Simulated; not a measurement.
Reactions of `N=[C]([AlH2])[SiH3]`.

Program: an electronic-structure code. Geometries: PBE0-D4/def2-TZVP. ΔE: electronic, gas phase. CCSD(T)/CBS adds triple-zeta CCSD(T) − MP2 to the extrapolated MP2 energy (def2 sets, frozen cores). This one scheme is used for every species. Functionals use def2-TZVPP. Elements past krypton have def2 core potentials. For In outer-core shells are correlated without core-valence functions, which leaves a few kJ/mol of doubt a bond. One conformer a species, not always the lowest. Close contacts that the SMILES don't draw, and that count in the energies: S···Al 2.54 Å in `[AlH2][O]CS`.

```json
{"reaction": "`N=[C]([AlH2])[SiH3]` + `O[SiH2]S` → `O[SiH2]S[SiH3]` + `N=[CH][AlH2]`", "B2PLYP (kJ/mol)": "-69", "MP2/CBS(def2) (kJ/mol)": "-77", "ωB97M-V (kJ/mol)": "-71", "HF/CBS(def2) (kJ/mol)": "-77", "CCSD(T)/CBS(def2) (kJ/mol)": "-72"}
{"reaction": "`N=[C]([AlH2])[SiH3]` + `OCS` → `[AlH2][O]CS` + `N=C[SiH3]`", "B2PLYP (kJ/mol)": "-175", "MP2/CBS(def2) (kJ/mol)": "-177", "ωB97M-V (kJ/mol)": "-174", "HF/CBS(def2) (kJ/mol)": "-174", "CCSD(T)/CBS(def2) (kJ/mol)": "-173"}
{"reaction": "`N=[C]([AlH2])[SiH3]` + `N=C(O)F` → `O/C(F)=N/[SiH3]` + `N=[CH][AlH2]`", "B2PLYP (kJ/mol)": "-63", "MP2/CBS(def2) (kJ/mol)": "-63", "ωB97M-V (kJ/mol)": "-60", "HF/CBS(def2) (kJ/mol)": "-78", "CCSD(T)/CBS(def2) (kJ/mol)": "-59"}
{"reaction": "`N=[C]([AlH2])[SiH3]` + `N[SiH3]` → `[SiH3]N[SiH3]` + `N=[CH][AlH2]`", "B2PLYP (kJ/mol)": "-65", "MP2/CBS(def2) (kJ/mol)": "-67", "ωB97M-V (kJ/mol)": "-64", "HF/CBS(def2) (kJ/mol)": "-82", "CCSD(T)/CBS(def2) (kJ/mol)": "-65"}
{"reaction": "`N=[C]([AlH2])[SiH3]` + H₂ → `N=[CH][AlH2]` + SiH₄", "B2PLYP (kJ/mol)": "-37", "MP2/CBS(def2) (kJ/mol)": "-24", "ωB97M-V (kJ/mol)": "-32", "HF/CBS(def2) (kJ/mol)": "-62", "CCSD(T)/CBS(def2) (kJ/mol)": "-30"}
{"reaction": "`N=[C]([AlH2])[SiH3]` + `FC[SiH2][SiH3]` → `F[CH]([AlH2])[SiH2][SiH3]` + `N=C[SiH3]`", "B2PLYP (kJ/mol)": "4", "MP2/CBS(def2) (kJ/mol)": "3", "ωB97M-V (kJ/mol)": "0", "HF/CBS(def2) (kJ/mol)": "7", "CCSD(T)/CBS(def2) (kJ/mol)": "2"}
{"reaction": "`N=[C]([AlH2])[SiH3]` + `CC1(O)C=C1` → `C[C]1([AlH2])C=C1` + `N=C(O)[SiH3]`", "B2PLYP (kJ/mol)": "-46", "MP2/CBS(def2) (kJ/mol)": "-49", "ωB97M-V (kJ/mol)": "-45", "HF/CBS(def2) (kJ/mol)": "-38", "CCSD(T)/CBS(def2) (kJ/mol)": "-41"}
{"reaction": "`N=[C]([AlH2])[SiH3]` + H–F → `N=C(F)[SiH3]` + `[AlH3]`", "B2PLYP (kJ/mol)": "13", "MP2/CBS(def2) (kJ/mol)": "35", "ωB97M-V (kJ/mol)": "11", "HF/CBS(def2) (kJ/mol)": "-3", "CCSD(T)/CBS(def2) (kJ/mol)": "29"}
{"reaction": "`N=[C]([AlH2])[SiH3]` + `C1=NC1` → `[SiH3]C1=NC1` + `N=[CH][AlH2]`", "B2PLYP (kJ/mol)": "-29", "MP2/CBS(def2) (kJ/mol)": "-28", "ωB97M-V (kJ/mol)": "-26", "HF/CBS(def2) (kJ/mol)": "-37", "CCSD(T)/CBS(def2) (kJ/mol)": "-27"}
{"reaction": "`N=[C]([AlH2])[SiH3]` + `[OH][In]([OH])[Cl]` → `[OH][In]([Cl])[O][SiH3]` + `N=[CH][AlH2]`", "B2PLYP (kJ/mol)": "-110", "MP2/CBS(def2) (kJ/mol)": "-111", "ωB97M-V (kJ/mol)": "-106", "HF/CBS(def2) (kJ/mol)": "-139", "CCSD(T)/CBS(def2) (kJ/mol)": "-110"}
```

Largest T1 diagnostic: 0.016, for `[OH][In]([OH])[Cl]`.

Wall times of runs on species here (2 to 13 atoms): PBE0-D4/def2-TZVPP single point (25 runs), 0.05 to 6.5 s each on 2 to 4 threads; B97M-V/def2-TZVPP single point (20 runs), 0.15 to 17 s each on 2 to 4 threads; wB97M-V/def2-TZVPP single point (25 runs), 0.15 to 23 s each on 2 to 4 threads; PBE0-D4/def2-TZVP relaxation (25 runs), 0.15 s to 3.7 min each on 2 to 4 threads; CCSD(T)/def2-TZVPP single point (25 runs), 0.1 s to 7.1 min each on 2 to 4 threads, plus one NVIDIA H100 GPU for 2 of the runs; PBE0-D4/def2-TZVP vibrational analysis (20 runs), 0.15 s to 4.5 min each on 2 to 4 threads. They ran on various AMD EPYC, Arm Neoverse and Intel Xeon processors (where recorded). Some hosts and some GPUs were shared, and the program was a development build.
